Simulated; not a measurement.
The nobelium ion No43+, configuration [Kr] 4d10 4f13 (the NIST ground configuration).

All-electron calculation, Dirac Kohn-Sham, exchange-only PBE, spin-unpolarised, spherical densities, finite nucleus; open shells fill j = l - 1/2 first; Fermi nuclear charge, rms radius 5.9 fm (estimated from 0.836 A^(1/3) + 0.57 fm). Program: a radial shooting solver on a logarithmic mesh with Libxc functionals.

Energy parts (eV):
total: -972198.52
kinetic: 1276222.50
electron-nucleus: -2486893.31
Hartree: 252422.68
exchange: -13950.39

Orbitals (lengths in bohr, moments of r in powers of bohr; r(max) is where P^2 peaks):
| orbital | occ. | eigenvalue (eV) | <r> | r(max) |
|---|---|---|---|---|
| 1s1/2 | 2 | -151134.7 | 0.01162 | 0.006636 |
| 2s1/2 | 2 | -30714.22 | 0.04782 | 0.04113 |
| 2p1/2 | 2 | -29834.80 | 0.03802 | 0.02830 |
| 2p3/2 | 4 | -23340.82 | 0.04970 | 0.03862 |
| 3s1/2 | 2 | -9164.205 | 0.1250 | 0.1168 |
| 3p1/2 | 2 | -8751.230 | 0.1165 | 0.1072 |
| 3p3/2 | 4 | -7206.330 | 0.1372 | 0.1273 |
| 3d3/2 | 4 | -6559.960 | 0.1175 | 0.09701 |
| 3d5/2 | 6 | -6266.820 | 0.1234 | 0.1022 |
| 4s1/2 | 2 | -3556.545 | 0.2659 | 0.2569 |
| 4p1/2 | 2 | -3361.990 | 0.2619 | 0.2515 |
| 4p3/2 | 4 | -2920.916 | 0.2984 | 0.2880 |
| 4d3/2 | 4 | -2615.453 | 0.2893 | 0.2734 |
| 4d5/2 | 6 | -2535.800 | 0.2992 | 0.2831 |
| 4f5/2 | 6 | -2138.975 | 0.2764 | 0.2324 |
| 4f7/2 | 7 | -2115.546 | 0.2809 | 0.2365 |

The highest occupied level is 4f7/2 at -2115.5 eV. For comparison, the ionisation energy in NIST's Atomic Spectra Database is 2010 eV (theoretical). In exact Kohn-Sham theory the highest level is minus the ionisation energy, but local and semilocal functionals leave it too shallow, through self-interaction and a potential that decays too fast; potentials with the right tail come closer. The density falls to 0.001 e/bohr^3 at r = 0.93 bohr. Summed over all electrons, <r^2> = 3.227 bohr^2, which gives a Langevin (diamagnetic) susceptibility term of -2.56 x 10^-6 cm^3/mol.

Beside tabulated values, note that spin-unpolarised runs miss the spin-polarisation part of the exchange energy of open shells.

Time and hardware: the run behind this took 0.12 s of wall time on one thread (processor not recorded).
